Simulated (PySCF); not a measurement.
# Nd(Cp)(OH)2 at several levels of theory

Computed with PySCF 2.14.0 (density fitting, no spin-orbit coupling) at the geometry relaxed with PBE0:

```xyz
15
Nd(Cp)(OH)2 (singlet in the valence; each metal's 4f electrons, 3 of them, lie in its core potential, out of spins and levels)
Nd    0.0047    0.0105   -0.6072
C    -0.6081    1.0407    1.8928
C    -1.1811   -0.2498    1.8980
C    -0.1245   -1.1957    1.8820
C     1.1040   -0.4859    1.9011
C     0.8073    0.8945    1.8954
H    -1.1572    1.9836    1.9220
H    -2.2475   -0.4778    1.9075
H    -0.2369   -2.2812    1.9187
H     2.1011   -0.9273    1.9145
H     1.5373    1.7052    1.9262
O     1.7681   -0.1605   -1.7373
H     2.5892   -0.2290   -2.2236
O    -1.7643    0.1581   -1.7314
H    -2.5920    0.2146   -2.2085
```

```
    level                                                              basis    state  HOMO (eV)  gap (eV)  charge on Nd1 (e)  population of f-type functions on Nd1 (polarisation alone where 4f lies in the core)  dipole about the centre of mass (D)  largest force component (eV/Å)
     PBE0      Nd lcecp-1-SVP with ECP49, C def2-SVP, H def2-SVP, O def2-SVP  singlet      -6.47      5.22               1.03                                                                                  0.09                                 1.01                            0.02
CAM-B3LYP                                                           the same  singlet      -7.63      7.12               0.97                                                                                  0.09                                 1.06                            0.09
     PBE0  Nd lcecp-1-TZVP with ECP49, C def2-TZVP, H def2-TZVP, O def2-TZVP  singlet      -6.49      5.20               1.61                                                                                  0.11                                 0.74                            0.33
```

In the lcecp rows the 4f levels are missing from HOMO and gap, and the state counts the valence alone.

Charges are Mulliken's, which hang on the basis. The relaxation used the grid (50, 194), these runs (75, 302) or, all-electron (x2c bases, spin-free X2C Hamiltonian), (99, 590).

Problem. What does TPSS with Nd lcecp-1-SVP with ECP49, C def2-SVP, H def2-SVP, O def2-SVP give here?

Solution. state singlet, HOMO (eV) -5.38, gap (eV) 3.66, charge on Nd1 (e) 0.92, population of f-type functions on Nd1 (polarisation alone where 4f lies in the core) 0.09, dipole about the centre of mass (D) 1.09, largest force component (eV/Å) 0.47. Time: 48 s on 4 threads of Intel(R) Xeon(R) Processor @ 2.50GHz (Skylake/Cascade Lake), with other jobs on the host, from an already converged density.

In the first row's basis the gap widens with exact exchange: 3.7 eV for TPSS (none); 5.2 eV for PBE0 (a fixed share); 7.1 eV for CAM-B3LYP (rising or full at long range).

No frequency check is given that shows the relaxed geometry to be a minimum. An lcecp potential fixes the number of 4f electrons, so in runs with it no electron can move into or out of that shell.
